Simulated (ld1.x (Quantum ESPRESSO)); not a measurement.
## Transferability test, TM potential for Ra

- Element: radium
- Generator: ld1.x (Quantum ESPRESSO) 7.5
- Type: norm-conserving Troullier–Martins (Kleinman–Bylander form)
- Functional: PBE
- Relativity: scalar-relativistic
- Frozen core: [Rn]
- Valence charge: 2
- Reference configuration: 6d1 7s1 7p0
- Partial waves: 7s (bound): rc 4.20 bohr; 7p (bound, empty): rc 3.95 bohr; 6d (bound): rc 3.70 bohr
- Local potential: all-electron potential smoothed inside 3.35 bohr (lloc = -1)
- Core correction: none

Energies are relative to the spin-unpolarised reference configuration 6d1 7s1 7p0; without spin polarisation the order of configurations can differ from experiment.

```csv
valence configuration,charge,ΔE all-electron (eV),error AE − PS (meV)
6d0 7s2 7p0,0,-1.981,+48
6d0 7s1 7p0,+1,3.465,+91
6d0 7s1.5 7p0,+0.5,0.189,+61
6d0.5 7s1.5 7p0,0,-0.993,+9.2
6d0 7s1 7p1,0,0.361,+83
6d0 7s0 7p1,+1,6.524,+255
6d0 7s0 7p2,0,2.830,+216
```

Levels in the configuration 6d0 7s2 7p0:

```
level  all-electron (eV)  pseudo (eV)
   7s             -3.281       -3.261
```

Note: ghost states, extra bound levels that the all-electron valence spectrum of the same l lacks: s at -15.4 eV, p at -1.47 eV. A true bound ghost makes a file unfit for plane-wave use.

The calculation behind this took 2.6 s (wall time) on one thread (processor not recorded).
